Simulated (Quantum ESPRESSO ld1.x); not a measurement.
Lr2+, configuration [Rn] 5f14 7s1. Calculated with ld1.x of Quantum ESPRESSO 7.5: scalar-relativistic Kohn-Sham, BLYP, spin-unpolarised, spherical densities, point nucleus.

Unscreened Slater integrals over Kohn-Sham orbitals (hartree).

\begin{tabular}{lr}
integral & value \\ \hline
F0(7s,7s) & 0.30187 \\
F0(7s,5f) & 0.38145 \\
G3(7s,5f) & 0.020610 \\
F0(7s,6p) & 0.36531 \\
G1(7s,6p) & 0.043883 \\
F0(7s,6s) & 0.37580 \\
G0(7s,6s) & 0.015605 \\
F0(5f,5f) & 0.92408 \\
F2(5f,5f) & 0.45705 \\
F4(5f,5f) & 0.29862 \\
F6(5f,5f) & 0.21945 \\
F0(5f,6p) & 0.69342 \\
F2(5f,6p) & 0.29182 \\
G2(5f,6p) & 0.17767 \\
G4(5f,6p) & 0.13244 \\
F0(5f,6s) & 0.82351 \\
G3(5f,6s) & 0.24562 \\
F0(6p,6p) & 0.60158 \\
F2(6p,6p) & 0.32829 \\
F0(6p,6s) & 0.66620 \\
G1(6p,6s) & 0.39698 \\
F0(6s,6s) & 0.76887 \\
\end{tabular}

The run behind this took 0.84 s on one thread of Intel Xeon at 2.6 GHz. The host was shared with other jobs.
